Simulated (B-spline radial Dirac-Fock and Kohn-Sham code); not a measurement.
## Elastic scattering of 11.2 keV electrons by neutral rutherfordium

Level of theory: relativistic (Dirac) partial waves in the static field of the Dirac-Fock atom with Furness-McCarthy exchange, without polarisation or absorption potentials; a B-spline atomic structure program.

```
θ (°)  dσ/dΩ (a₀²/sr)  Sherman function
    0             496             0.000
   10            3.54            -0.002
   20           0.502             0.004
   30           0.150             0.034
   40          0.0662             0.006
   50          0.0373            -0.094
   60          0.0256            -0.130
   70          0.0192            -0.027
   80          0.0141             0.162
   90         0.00965             0.353
  100         0.00616             0.423
  110         0.00442             0.131
  120         0.00488            -0.355
  130         0.00748            -0.477
  140          0.0117            -0.386
  150          0.0165            -0.268
  160          0.0209            -0.166
  170          0.0241            -0.079
  180          0.0252             0.000
```

The total elastic cross section is 3.74 a₀², the first transport cross section 0.193 a₀² and the second, weighted with (3/2) sin²θ, 0.286 a₀². The mean deflection is ⟨1 − cos θ⟩ = 0.0517, and 1.5 % of the collisions scatter beyond 90°.

On this grid of angles the cross section has a minimum near 110°.

Phase shifts modulo π (rad) for κ = −1 to −5: -0.957, 0.122, -1.292, 0.773, -0.021.

Values without a named source are computed, but for edge energies of neutral atoms, which are taken from tables.
